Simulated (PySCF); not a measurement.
Computed with M06-2X/def2-TZVP // PBE0-D3(BJ)/def2-SVP (PySCF). Isolated molecules, 0 K electronic values unless said otherwise. Delta-SCF ions had no search for a lower state. Excitations are Tamm–Dancoff values on a coarser integration grid. The basis has no diffuse functions, so Rydberg states are missing or too high.

Reference species (SMILES): `Clc1cc2cccccc-2c1` (neutral, multiplicity 1).

The S1 excitation (TDA) is 2.64 eV and the vertical ionisation energy (Delta-SCF) is 7.77 eV. The HOMO–LUMO gap is 5.33 eV.

Changed species: `c1cc(Cl)c2cccc-2cc1`.

Question: What does the change do to the S1 excitation (TDA), vertical ionisation energy (Delta-SCF) and HOMO–LUMO gap?

Answer: the S1 excitation (TDA) falls by 0.11 eV, to 2.53 eV; the vertical ionisation energy (Delta-SCF) falls by 0.09 eV, to 7.68 eV; the HOMO–LUMO gap drops by 0.12 eV, to 5.21 eV.
